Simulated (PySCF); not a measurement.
F$_{4}$Se, charge +1, doublet, at a GFN2-xTB geometry (a state made from the parent by changing its charge; the spin is typed, not shown lowest); MN15/6-31G** in PySCF.

This input is right and runs as meant.

Input for PySCF:
```python
from pyscf import gto, scf, dft

mol = gto.M(
    atom='''
Se
F  1 1.646404
F  1 1.832682 2 89.844331
F  1 1.646404 2 99.397767 3 -89.816449
F  1 1.832682 2 89.844331 3 -179.632897
''',
    basis='6-31g**',
    charge=1,
    spin=1,
    verbose=4,
)

mf = dft.UKS(mol)
mf.xc = 'mn15'
mf.kernel()
```

It converges to -2800.09043 Eh.

Edit:
```diff
 mf.xc = 'mn15'
-mf.kernel()
+mf.kernel
+print('E =', mf.e_tot)
```

**Question.** What happens when this is run?

**Answer.** mf.kernel was named but not called. No SCF is run; the script ends without an error and prints an energy of 0.

Edit:
```diff
 F  1 1.646404
-F  1 1.832682 2 89.844331
+F  1 89.844331 2 1.832682
 F  1 1.646404 2 99.397767 3 -89.816449
```

**Question.** What happens when this is run?

**Answer.** Distance and angle are swapped in row 3. The run ends without an error, but with the wrong result: -2800.06293 Eh against -2800.09043 Eh for the correct input (17.26 kcal/mol). Signs: nuclear repulsion 340.21 Eh in place of 471.87 Eh; <S^2> 0.75 in place of 0.77.

Edit:
```diff
 mf.xc = 'mn15'
+mf.disp = 'd3-bj'
 mf.kernel()
```

**Question.** Predict the outcome of the edited job.

**Answer.** The dispersion key is misspelt. The program stops before any SCF cycle: `ValueError: Unknown dispersion version d3-bj.`.

Edit:
```diff
     charge=1,
-    spin=1,
+    spin=2,
 )
```

**Question.** Predict the outcome of the edited job.

**Answer.** spin was given the multiplicity 2S+1, but PySCF reads 2S. The program stops before any SCF cycle: `RuntimeError: Electron number 69 and spin 2 are not consistent`.
